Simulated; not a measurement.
Results of a calculation; reference values are marked as such.
Question: Valence configurations of the mendelevium ion Md+ (all share [Rn]). Code: a radial shooting solver on a logarithmic mesh with Libxc functionals. Model: scalar-relativistic Kohn-Sham, LDA (Slater exchange, Perdew-Wang correlation), spin-polarised, spherical densities, finite nucleus; open shells are filled with parallel spins first (spin-orbit coupling, left out, can overturn this in heavy ions); Fermi nuclear charge, rms radius 5.89 fm (estimated from 0.836 A^(1/3) + 0.57 fm). Order these by energy: 5f13 6d1; 5f14; 5f12 7s1 7p1; 5f13 7s1; 5f13 7s0.5 7p0.5; 5f13 7p1; 5f13.5 7s0.5; 5f12 7s2; 5f12 7p2; 5f11.5 7s2 7p0.5.

Answer: From the lowest, in eV above it: 5f13.5 7s0.5 0.000; 5f14 0.185; 5f13 7s1 0.577; 5f13 7s0.5 7p0.5 2.967; 5f13 6d1 4.203; 5f12 7s2 5.266; 5f13 7p1 5.373; 5f12 7s1 7p1 10.132; 5f11.5 7s2 7p0.5 12.030; 5f12 7p2 15.901. NIST lists [Rn] 5f13 7s1 as the ground configuration; this level of theory puts 5f13.5 7s0.5 lower, by 0.577 eV. The energies are those of spherical high-spin densities, not of single terms.

Timing: 10 timed runs behind this took 0.44 to 0.47 s of wall time each (median 0.46 s), on one thread (processor not recorded).
